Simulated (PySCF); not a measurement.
C3H5Se (doublet state).
Geometry (GFN2-xTB, Å), atoms numbered from 1 in this order:
```xyz
9
C3H5Se angstrom
C      1.2789   -0.4139    0.3762
C      0.2863    0.3733   -0.0341
C     -1.1210   -0.0847   -0.2253
Se     0.6174    2.2063   -0.4155
H      1.1111   -1.4556    0.5969
H      2.2817   -0.0441    0.5054
H     -1.7902    0.4834    0.4204
H     -1.2170   -1.1428    0.0061
H     -1.4335    0.0841   -1.2553
```

As a line formula: `[CH2]C(C)=[Se]` [radical].

Computed, not measured: UKS B3LYP, def2-TZVP with uncontracted s and p shells and three added tight s functions on Se, pcH-1 on C H, non-relativistic, mean-field spin-orbit, GIAO (PySCF 2.14.0). Geometry: GFN2-xTB; no solvent, vibrations or thermal averaging. Scalar relativity, which matters for contact couplings of copper and heavier atoms, is left out. Couplings are sensitive to structure, and on GFN2-xTB geometries they can be far from those on DFT ones, by a factor of two or more for some ions and for spin on atoms past the first row.

Output of the driver script. The program numbers atoms from 0.

```
UKS, coarse grid
  cycle   1  E = -2518.84827589  |g| = 1.45e+00
  cycle   2  E = -2518.85199547  |g| = 5.65e-01
  cycle   3  E = -2518.86639344  |g| = 3.36e-01
  cycle   4  E = -2518.89554155  |g| = 9.28e-02
  cycle   5  E = -2518.90120735  |g| = 1.72e-02
  cycle   6  E = -2518.90135965  |g| = 5.79e-03
  cycle   7  E = -2518.90138589  |g| = 1.97e-03
  cycle   8  E = -2518.90138652  |g| = 1.57e-03
  cycle   9  E = -2518.90139100  |g| = 5.05e-04
UKS, final grid
  cycle   1  E = -2518.90138961  |g| = 6.49e-04
  cycle   2  E = -2518.90138918  |g| = 1.17e-03
  cycle   3  E = -2518.90138987  |g| = 1.04e-04
  cycle   4  E = -2518.90138988  |g| = 5.84e-05
  cycle   5  E = -2518.90138989  |g| = 2.20e-05
  cycle   6  E = -2518.90138989  |g| = 1.55e-05
E = -2518.90138989 Eh   <S^2> = 0.7631 (exact 0.7500)
g shifts (ppm)      1          2          3
  rmc          -218       -218       -218
  gc            -33         54         50
  oz_so        1212      55468    1543847
  total         962      55362    1543778
hyperfine (MHz)  atom isotope    a_iso     a_fc   dipolar eigenvalues
    0   13C      24.08      24.08    -25.53    -24.12     49.65
    1   13C     -27.74     -27.74    -12.56      4.69      7.87
    2   13C       1.25       1.25     -0.86      0.10      0.77
    3  77Se     -33.39     -33.39   -358.59   -346.64    705.23
    4    1H     -21.52     -21.52    -12.49     -1.00     13.49
    5    1H     -20.13     -20.13     -8.44     -2.10     10.54
    6    1H     -10.94     -10.94     -1.90     -1.38      3.29
    7    1H      -2.12      -2.12     -1.38     -0.93      2.31
    8    1H     -10.70     -10.70     -1.90     -1.41      3.31
```

Q: Find the weak point of this converged calculation.

A: The largest g shift is +1.544, past the limit of 0.4 at which the run flags a species with elements past argon. The orbital-Zeeman/spin–orbit term is second order, a sum of spin–orbit matrix elements over excitation energies, so it grows and becomes less reliable as an excited state comes close; a shift this large should be checked with a method that treats spin–orbit coupling variationally or among several states. The contact and dipolar couplings don't rest on that expansion, but they belong to the state that the SCF found, and a close-lying state with the spin in another orbital would have other couplings; no stability test was run. The run left out the spin–orbit part of the hyperfine coupling.

Q: Where is the spin in this solution (atoms counted from 1)?

A: The largest Mulliken spin populations are on Se4 (+0.84), C1 (+0.33) and C2 (-0.14). ⟨S²⟩ = 0.7631 against the exact 0.7500, so spin contamination is small. The SMILES `[CH2]C(C)=[Se]` draws the unpaired electron on C1, whose computed spin population is only +0.33.

Q: Average a_iso over equivalent nuclei, turn it into first-order splittings with g = 2.0023, and give the multiplets for abundant isotopes (0.05 mT or more).

A: 
```tsv
nuclei (from 1)	isotope	I	position	a_iso (MHz)	|a| (mT)	splits into
H5	1H	1/2	3 bonds from Se4, on C1 of spin population +0.33	-21.5	0.77	1:1 doublet
H6	1H	1/2	3 bonds from Se4, on C1 of spin population +0.33	-20.1	0.72	1:1 doublet
H7/H8/H9	1H	1/2	3 bonds from Se4	-7.9	0.28	1:3:3:1 quartet
```

Nuclei that the bonding pattern makes equivalent are averaged, as if the motion that swaps them (rotation, inversion, ring flip) were fast. H5 and H6 aren't averaged: C1 is flat or nearly so (angle sum 360°), and its turn about the short C1–C2 bond (1.33 Å) is taken as slow. The three 1H nuclei of mean -7.9 MHz run from -10.9 to -2.1 MHz in the frozen geometry.

On one thread, Arm Neoverse V1 (aarch64), shared host with 64 logical CPUs at a one-minute load of 30, this took 58 s of wall time (with the writing of density and orbital grids) and 0.98 GiB of memory at its peak.
